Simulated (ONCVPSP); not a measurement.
Building the ONCV potential for Co (BLYP, scalar-relativistic).

The input file (ONCVPSP 4.0.1):

```
# ATOM AND REFERENCE CONFIGURATION
# atsym  z   nc   nv     iexc    psfile
  Co 27.00    5    2  -106131      upf
#
#   n    l    f
    1    0    2.00
    2    0    2.00
    2    1    6.00
    3    0    2.00
    3    1    6.00
    3    2    7.00
    4    0    0.50
#
# PSEUDOPOTENTIAL AND OPTIMIZATION
# lmax
    2
#
#   l,   rc,      ep,       ncon, nbas, qcut
    0    1.55    0.00    5    9    4.40
    1    1.35    0.04    5    8    6.00
    2    1.70    0.00    4    9    8.30
#
# LOCAL POTENTIAL
# lloc, lpopt,  rc(5),   dvloc0
    4    5    1.05    0.00
#
# VANDERBILT-KLEINMAN-BYLANDER PROJECTORs
# l, nproj, debl
    0    2    0.60
    1    2    3.10
    2    3    0.70
#
# MODEL CORE CHARGE
# icmod, fcfact, rcfact
    0    0.00    0.00
#
# LOG DERIVATIVE ANALYSIS
# epsh1, epsh2, depsh
   -2.00    5.00    0.02
#
# OUTPUT GRID
# rlmax, drl
    6.00    0.01
#
# TEST CONFIGURATIONS
# ncnf
    4
# nvcnf
#   n    l    f
    2
    3    2    7.00
    4    0    2.00
#
    2
    3    2    7.00
    4    0    1.00
#
    2
    3    2    7.00
    4    0    0.00
#
    2
    3    2    8.00
    4    0    0.00
#
```

Command:

```bash
oncvpsp.x < Co.dat > Co.out
```

Resulting log (shortened: citation, most of the input echo, consistency checks and plot data are left out):

```
ONCVPSP  (Optimized Norm-Conservinng Vanderbilt PSeudopotential)
scalar-relativistic version 4.0.1

#   n    l    f        energy (Ha)
    1    0    2.00    -2.7964388E+02
    2    0    2.00    -3.3543864E+01
    2    1    6.00    -2.8810189E+01
    3    0    2.00    -4.2628088E+00
    3    1    6.00    -2.9152741E+00
    3    2    7.00    -8.0301180E-01
    4    0    0.50    -6.2260538E-01

Reference configufation results
  iterations    33
  all-electron total energy (Ha)   -1.39287734D+03

Begin loop to  construct optimized pseudo wave functions
and semi-local pseudopoentials for all angular momenta

WARNING wellstate: negative energy specified for n= 5 l=  0
WARNING scattering state with energy  0.25000000
WARNING will be used for the first projector

   Wellstate for l =  0  n =  5
     eigenvalue =   0.2500
     asymptotic potential =   0.7500
     half-point radius =  3.9440

Calculating optimized projector #   1

 for l=   0

    Fraction of norm inside rc  0.113463
    Optimizing pswf for qcut=   4.40 a_B^-1,  ecut=   9.68 Ha

optimize: ERROR ps0norm > uunorm, code will stop
```

The run stopped because the continuity conditions at rc already need more norm inside rc than the all-electron wave has, so norm conservation cannot be met.

The run took about 0.38 s on one core of a shared server CPU.
